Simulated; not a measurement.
`CO[SiH](O)O[SiH3]` + `O[SiH2]OCF` → `CO[SiH2]O[SiH3]` + `O[SiH2]OC(O)F`  (redistribution)

Gas-phase electronic energies from the program, PBE0-D4/def2-TZVP geometries. CCSD(T)/CBS is the MP2 limit (def2-TZVPP, def2-QZVPP) plus CCSD(T) − MP2 in def2-TZVPP, frozen cores. Functionals use def2-TZVPP. One conformer a species, not always the lowest.

CCSD(T)/CBS gives +1.44 eV.

(1) Another level gave +1.44 eV. Which?
A. PBE-D4/def2-TZVPP
B. CCSD(T)/def2-TZVPP
C. PBE0/def2-TZVPP
D. SCS-MP2/def2-TZVPP

Largest T1 diagnostic among the species: 0.012.

Results:

(1) D. SCS-MP2/def2-TZVPP 1.44, PBE-D4 1.27, PBE0 1.32, CCSD(T)/def2-TZVPP 1.39 eV.

From PBE to PBE0 (25 % exact exchange), in def2-TZVPP and without D4, ΔE moves by +0.05 eV.

CCSD(T)/CBS has its own doubt, a few kJ/mol and more with outer-core shells, so smaller differences from it don't rank the levels.

Wall times of runs on species here: CCSD(T)/def2-TZVPP single point (4 runs), 19 s to 5.9 min each. They ran on 2 to 4 threads of various AMD EPYC and Arm Neoverse processors, plus one NVIDIA H100 GPU for one of the runs. Shared hosts and GPUs; development build.
